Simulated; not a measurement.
Reactions of C2H8SeSi (`C[SiH2][Se]C`).

Gas-phase electronic energies from the program, PBE0-D4/def2-TZVP geometries. CCSD(T)/CBS is the MP2 limit (def2-TZVPP, def2-QZVPP) plus CCSD(T) − MP2 in def2-TZVPP, frozen cores. This one scheme is used for every species. DFT in def2-TZVPP. B3LYP here is the variant with VWN-RPA as its local correlation; programs differ in this. def2 core potentials past Kr. For Ge, In, Se outer-core shells are correlated without core-valence functions, which leaves a few kJ/mol of doubt a bond. Scalar relativity is left out up to krypton. One conformer a species, not always the lowest.

| reaction | B3LYP-D4 (kcal/mol) | ωB97M-V (kcal/mol) | HF/CBS(def2) (kcal/mol) | MP2/CBS(def2) (kcal/mol) |
| --- | --- | --- | --- | --- |
| `C[SiH2][Se]C` + `N#CB(F)F` → `C[Se]B(F)F` + `C[SiH2]C#N` | -2.6 | -3.0 | -3.0 | -2.5 |
| `C[SiH2][Se]C` + `[OH][AlH2]` → `C[Se][AlH][OH]` + `C[SiH3]` | -13.1 | -13.1 | -14.7 | -12.9 |
| `C[SiH2][Se]C` + `N#C[S][GeH3]` → `C[SiH2]SC#N` + `C[Se][GeH3]` | -2.7 | -2.8 | -2.6 | -2.6 |
| `C[SiH2][Se]C` + `[NH2][AlH][OH]` → `C[Se][AlH][OH]` + `C[SiH2]N` | -1.0 | -1.5 | -3.4 | -0.9 |
| `C[SiH2][Se]C` + `OBO` → `C[Se]B(O)O` + `C[SiH3]` | 3.0 | 2.8 | 2.8 | 3.5 |
| `C[SiH2][Se]C` + `F[BH][GeH2][SH]` → `C[SiH2][GeH2][SH]` + `C[Se]BF` | -11.8 | -11.3 | -9.1 | -11.3 |
| `C[SiH2][Se]C` + `FC(F)F` → `C[Se]C(F)(F)F` + `C[SiH3]` | 26.7 | 26.1 | 29.9 | 29.9 |
| `C[SiH2][Se]C` + `C[O][AlH][BH]S` → `C[Se][AlH][BH]S` + `CO[SiH2]C` | -4.0 | -4.3 | -6.2 | -4.2 |
| `C[SiH2][Se]C` + `[CH3][AlH][SH]` → `C[SiH2][CH2][AlH][SH]` + `C[SeH]` | 12.7 | 12.0 | 13.6 | 13.8 |
| `C[SiH2][Se]C` + `[InH3]` → `C[Se][InH2]` + `C[SiH3]` | -13.3 | -12.0 | -14.3 | -14.4 |

Question: Give the CCSD(T)/CBS values in the same order. (Estimate.)

Answer: The calculation gave: -2.8, -13.4, -2.6, -1.3, 3.0, -11.3, 28.2, -4.6, 12.8, -14.1 kcal/mol.

Largest T1 diagnostic: 0.015, for `C[O][AlH][BH]S`.

Wall-clock times of runs on species here (4 to 14 atoms): PBE0-D4/def2-TZVPP single point (27 runs), 0.65 to 14 s each on 2 to 4 threads; wB97M-V/def2-TZVPP single point (27 runs), 2.4 to 40 s each on 2 to 4 threads; PBE0-D4/def2-TZVP relaxation (27 runs), 2.9 s to 6.5 min each on 2 to 4 threads, plus one NVIDIA H100 GPU for one of the runs; PBE0-D4/def2-TZVP vibrational analysis (19 runs), 11 s to 7.5 min each on 2 to 4 threads. They ran on various AMD EPYC, Arm Neoverse and Intel Xeon processors (where recorded). Some hosts and some GPUs were shared, so the times are rough. The program was a development build.
